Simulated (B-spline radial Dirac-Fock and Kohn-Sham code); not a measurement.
**Am¹⁷⁺: scattering cross sections and density moments**

System: Am¹⁷⁺, configuration 1s2 2s2 2p6 3s2 3p6 3d10 4s2 4p6 4d10 4f14 5s2 5p6 5d10.

These are calculated numbers from a B-spline atomic structure program; the model is configuration-average Dirac-Fock orbitals.

| Property | Result |
| --- | --- |
| Sum of ⟨r⟩ | 26.61 bohr |
| Sum of ⟨r²⟩ | 15.24 bohr² |
| Sum of ⟨1/r⟩ | 822.05 per bohr |
| Langevin diamagnetic susceptibility | -12.1 × 10⁻⁶ cm³/mol |
| Lamb shielding (α²/3)Σ⟨1/r⟩ | 14590 ppm |

Coherent scattering is the Thomson cross section weighted by f₀², without anomalous dispersion; incoherent scattering is Klein-Nishina weighted by S. The Lamb formula is the non-relativistic shielding expression. Electron correlation is left out. A dash stands where the photon energy is too low for the approximation behind that column; near and below the binding energies the other columns are rough too.

| hν (keV) | coherent (b) | incoherent (b) | incoherent per electron (b) |
| --- | --- | --- | --- |
| 1 | 4010 | – | – |
| 2 | 3902 | – | – |
| 5 | 3292 | 3.684 | 0.0472 |
| 8.0478 | 2583 | 7.016 | 0.0900 |
| 20 | 1115 | 17.16 | 0.220 |
| 30 | 663.1 | 22.01 | 0.282 |
| 50 | 324.2 | 27.33 | 0.350 |
| 100 | 107.1 | 30.38 | 0.389 |
